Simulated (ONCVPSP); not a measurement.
radium (Ra), ONCV: configuration errors across variants

radium (Ra), optimised norm-conserving Vanderbilt (ONCV), made with ONCVPSP 4.0.1 (PW91, scalar-relativistic). Core [Xe] 4f14 5d10, reference 6s2 6p6 7s2. Waves: 6s+7s: rc 2.45 bohr, ncon 4, nbas 8, qcut 3.7 1/bohr, 2 projectors; 6p: rc 2.35 bohr, ncon 4, nbas 7, qcut 3.2 1/bohr, 3 projectors, debl 2 Ha; d scattering state at 0.11 Ha: rc 1.95 bohr, ncon 4, nbas 8, qcut 5.4 1/bohr, 2 projectors, debl 2.6 Ha. Local part: polynomial inside 1.60 bohr (lpopt 5, dvloc0 6 Ha). Core correction: none.

All-electron excitation energies from the reference (eV): (1) 6s2 6p6 7s1 5.478; (2) 6s2 6p6 7s0 15.668; (3) 6s2 6p6 7s1.5 2.187; (4) 6s2 6p6 7s1 7p1 2.358.

A true bound ghost makes a file unfit for plane-wave use even where its test errors are small: the radial tests pick states by their node count and pass the ghost by.

Errors AE − PS in meV (a dash: test not solved or not reliable):

```tsv
change	(1)	(2)	(3)	(4)	bound ghosts	GHOST(+) flags above zero
base	-0.9	-2.0	-0.4	+0.2	d	s
p: qcut 2	-0.9	-2.0	-0.4	+0.2	d	s
p: qcut 2.5	-0.9	-1.9	-0.4	+0.2	d	s
p: qcut 2.9	-0.9	-1.9	-0.4	+0.2	d	s
p: qcut 3.4	-0.9	-2.0	-0.4	+0.2	d	s
p: qcut 3.8	-1.0	-2.0	-0.4	+0.2	d	s
p: qcut 4.4	-0.9	-2.0	-0.4	+0.2	d	s
```

Q: Give the same row for: p: qcut 4.8.

A: -0.9, -1.9, -0.4, +0.2; bound ghosts: d; GHOST(+) flags above zero: s.

Timing: 8 timed runs behind this needed 6.6 to 7.2 s of wall time each (median 6.7 s), on one thread (processor not recorded).
